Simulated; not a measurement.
`C[BH][SnH2][Cl]` + `[GaH3]` → `C[BH][SnH2][GaH2]` + HCl  (formal exchange of groups at the Sn–Cl bond)

Isolated molecules relaxed with PBE0-D4/def2-TZVP; ΔE leaves out vibrations. CCSD(T)/CBS adds triple-zeta CCSD(T) − MP2 to the extrapolated MP2 energy (def2 sets, frozen cores). This one scheme is used for every species. DFT in def2-TZVPP. Elements past krypton have def2 core potentials. For Ga, Sn outer-core shells are correlated without core-valence functions, which leaves a few kJ/mol of doubt a bond. Scalar relativity is left out up to krypton. One conformer a species, not always the lowest.

```tsv
level	ΔE (kcal/mol)	difference from CCSD(T)/CBS
PBE0	7.2	-0.1
r2SCANh	8.4	1.1
CAM-B3LYP	10.2	2.9
RPA@PBE/def2-TZVPP	7.2	-0.1
CCSD/def2-SVP	8.1	0.8
CCSD(T)/def2-SVP	7.4	0.1
MP2/def2-TZVPP	6.9	-0.4
MP2/def2-QZVPP	7.3	0.0
MP2/CBS(def2)	7.3	0.0
CCSD/CBS(def2)	7.9	0.6
CCSD(T)/CBS	7.3	0
```

Largest T1 diagnostic among the species: 0.014.

From BLYP to BHLYP (50 % exact exchange), in def2-TZVPP and without D4, ΔE moves by +2.4 kcal/mol. Leaving LDA and LC-ωPBE aside and taking each functional with its dispersion term where it has one, the values, not all of them listed here, spread over 7.1 kcal/mol, from PBE-D4 to B97M-V. LDA lies −2.1 kcal/mol from PBE without D4.

CCSD(T)/CBS has its own doubt, a few kJ/mol and more with outer-core shells, so smaller differences from it don't rank the levels.

Wall-clock times of runs on species here (2 to 12 atoms): PBE-D4/def2-TZVPP single point (4 runs), 0.25 to 12 s each on 2 to 4 threads, plus one NVIDIA H100 GPU for one of the runs; PBE0-D4/def2-TZVP vibrational analysis (4 runs), 1.5 s to 3.1 min each on 2 to 4 threads, plus one NVIDIA H100 GPU for one of the runs. They ran on AMD EPYC 7R13 or Intel Xeon 6975P-C (where recorded). Some hosts and some GPUs were shared with other jobs. The program was a development build.
